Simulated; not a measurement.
thulium atom (Tm), doublet (core potentials on Tm).

The program was given this input:
Input:
```yaml
crystal:
  periodic: [false, false, false]
  atoms:
    - {symbol: Tm, position_ang: [0.00000000, 0.00000000, 0.00000000]}
basis:
  gaussian:
    orbitals: def2-QZVPP.json
hamiltonian:
  xc: b3lyp
magnetization: {spin_polarized: true, initial_magnetization: 1}
```
The basis file holds def2-QZVPP in the JSON format of the Basis Set Exchange.

**Question.** What does this run give for the number of basis functions, <S^2>, total energy?

**Answer.** 
```yaml
number_of_basis_functions: 138
"<S^2>": 0.751
total_energy: -1085.756120 Ha
```
